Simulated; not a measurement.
Consider the ligand exchange at a Ge–O bond: `[F][GeH2][O]C(F)(F)F` + `BCS` → `BC[S][GeH2][F]` + `OC(F)(F)F`.

Program: an electronic-structure code. Geometries: PBE0-D4/def2-TZVP. ΔE: electronic, gas phase. CCSD(T)/CBS is the MP2 limit (def2-TZVPP, def2-QZVPP) plus CCSD(T) − MP2 in def2-TZVPP, frozen cores. Functionals use def2-TZVPP. For Ge outer-core shells are correlated without core-valence functions, which leaves a few kJ/mol of doubt a bond. Scalar relativity is left out up to krypton. Each species was taken in one conformer, which may not be the lowest.

`[F][GeH2][O]C(F)(F)F`:

Cartesian coordinates in Å:
```
F 2.183 -0.053 0.641
Ge 0.686 -0.870 0.896
O -0.329 -0.516 -0.540
C -0.756 0.693 -0.889
F -1.954 0.608 -1.459
F -0.867 1.523 0.167
F 0.067 1.281 -1.759
H 0.920 -2.370 0.786
H 0.050 -0.295 2.157
```

`BCS`:

Cartesian coordinates in Å:
```
B -0.531 0.482 0.758
C 0.058 0.157 -0.636
S 1.278 -1.173 -0.792
H -0.360 -0.226 1.708
H -1.218 1.457 0.871
H 0.476 1.064 -1.086
H -0.822 -0.073 -1.259
H 1.119 -1.687 0.436
```

`BC[S][GeH2][F]`:

Cartesian coordinates in Å:
```
B 1.732 -1.338 0.896
C 0.744 -0.446 0.096
S -0.625 0.233 1.083
Ge -1.711 1.309 -0.483
F -2.333 0.142 -1.625
H 1.541 -1.650 2.033
H 2.704 -1.738 0.325
H 0.347 -1.085 -0.707
H 1.295 0.352 -0.415
H -0.776 2.187 -1.328
H -2.917 2.032 0.124
```

`OC(F)(F)F`:

Z-matrix (Å, degrees):
```
C
F 1 1.340
F 1 1.319 2 108.6
O 1 1.341 2 112.3 3 -120.0
F 1 1.340 2 106.5 3 116.8
H 4 0.964 1 109.1 2 -59.9
```

```csv
level,ΔE (eV)
PBE-D4,-0.27
ωB97X-V,-0.13
HF/CBS(def2),-0.02
CCSD/CBS(def2),-0.16
```

Problem. What does CCSD(T)/CBS give? (An estimate is asked.)

Solution. The program gave: -0.18 eV. The listed levels differ from it by -0.09, 0.05, 0.16, 0.02 eV.

Largest T1 diagnostic among the species: 0.012.

In def2-TZVPP, CCSD(T) changes the Hartree–Fock value by −0.08 eV (the triples alone add −0.02 eV) and MP2 changes it by −0.12 eV.

CCSD(T)/CBS has its own doubt, a few kJ/mol and more with outer-core shells, so smaller differences from it don't rank the levels.

Wall-clock times of runs on species here (6 to 11 atoms): PBE-D4/def2-TZVPP single point (4 runs), 1.4 to 6 s each on 2 to 4 threads; wB97X-V/def2-TZVPP single point (4 runs), 4.1 to 15 s each on 2 to 4 threads; CCSD(T)/def2-TZVPP single point (4 runs), 23 s to 5.1 min each on 2 to 4 threads, plus one NVIDIA H100 GPU for one of the runs; PBE0-D4/def2-TZVP relaxation (4 runs), 16 to 80 s each on 2 to 4 threads, plus one NVIDIA H100 GPU for one of the runs. They ran on various AMD EPYC and Arm Neoverse processors (where recorded). Some hosts and some GPUs were shared with other jobs. The program was a development build.
